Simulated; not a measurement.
C4H12Cl2In2, singlet, geometry from GFN2-xTB (such geometries of metal compounds can be far from the true shape) (all electrons, no relativity); HF/STO-3G run with an electronic-structure code.

The input:
Input:
```yaml
crystal:
  periodic: [false, false, false]
  atoms:
    - {symbol: In, position_ang: [1.89096185, -0.00488141, 0.01005390]}
    - {symbol: In, position_ang: [-1.88991289, 0.00471169, -0.00913593]}
    - {symbol: Cl, position_ang: [0.00410122, 1.69139613, -0.00408697]}
    - {symbol: C, position_ang: [2.47677486, -0.00824460, 2.15225982]}
    - {symbol: H, position_ang: [2.94577769, -0.95734626, 2.40256904]}
    - {symbol: H, position_ang: [1.57316766, 0.12374686, 2.74483768]}
    - {symbol: H, position_ang: [3.16930646, 0.80615790, 2.35207604]}
    - {symbol: C, position_ang: [2.50488766, -0.00435761, -2.12423975]}
    - {symbol: H, position_ang: [3.15169461, -0.85501649, -2.32650427]}
    - {symbol: H, position_ang: [3.03131128, 0.91905587, -2.35557973]}
    - {symbol: H, position_ang: [1.60312686, -0.07573299, -2.72994236]}
    - {symbol: Cl, position_ang: [-0.00379857, -1.69197759, -0.00280492]}
    - {symbol: C, position_ang: [-2.49776464, 0.01219372, 2.12694905]}
    - {symbol: H, position_ang: [-3.20867488, -0.78853406, 2.31713529]}
    - {symbol: H, position_ang: [-2.95032858, 0.96996773, 2.37470186]}
    - {symbol: H, position_ang: [-1.60349268, -0.13934638, 2.72897735]}
    - {symbol: C, position_ang: [-2.48952997, 0.00220526, -2.14725077]}
    - {symbol: H, position_ang: [-3.01495375, -0.92128757, -2.38064291]}
    - {symbol: H, position_ang: [-1.58452721, 0.07296042, -2.74812521]}
    - {symbol: H, position_ang: [-3.13515913, 0.85279603, -2.35363062]}
basis:
  gaussian:
    orbitals: STO-3G
hamiltonian:
  xc: hf
accuracy: high
```

Question: Predict the main parts of the log of this run.

Answer: 
```
Functional definition: HF
2265 factors; integrals over basis functions are off by at most 4.8e-8 eV
mean field evaluation 1: about -338285.3047 eV, gradient 1.8e1 eV
mean field evaluation 2: about -338285.5814 eV, gradient 1.7e1 eV
mean field evaluation 4: about -338287.4114 eV, gradient 4.7e-1 eV
mean field evaluation 8: about -338287.4079 eV, gradient 1.5e-5 eV
mean field -338287.40791893 eV, -12431.8329415799 hartree, gradient 1.1e-8 eV, S^2 0.000000; 0 other end points of the search recorded, 0 dependent functions left out
reference -338287.40791893 eV, -12431.8329415799 hartree; 84, 84 occupied and 20, 20 virtual orbitals, 2265 factors
Total energy: -338287.40791893 eV, -12431.8329415799 hartree
```
